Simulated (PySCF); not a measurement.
BeBrI (SMILES [Br][Be][I]), singlet, at a GFN2-xTB geometry (such geometries of metal compounds can be far from the true shape) (core potentials on I).

PySCF was given this input:
```python
from pyscf import gto, scf, dft
from pyscf.prop import polarizability

mol = gto.M(
    atom='''
Be   -0.000000   -0.000000   -0.525984
Br   -0.000000   -0.000000   -2.474230
I     0.000000    0.000000    1.673622
''',
    basis='def2-svp',
    ecp={'I': 'def2-svp'},
    charge=0,
    spin=0,
    verbose=4,
)

mf = dft.RKS(mol)
mf.xc = 'pbe'
mf.kernel()
alpha = mf.Polarizability().polarizability()[2, 2]
print('alpha_zz =', alpha)
```

Problem. What does this run give for the dipole moment, HOMO energy, polarisability along z, number of basis functions, HOMO-LUMO gap?

Solution. 
| Property | Result |
|---|---|
| dipole moment | 0.01 D |
| HOMO energy | -6.92 eV |
| polarisability along z | 91.6 bohr³ |
| number of basis functions | 67 |
| HOMO-LUMO gap | 5.36 eV |
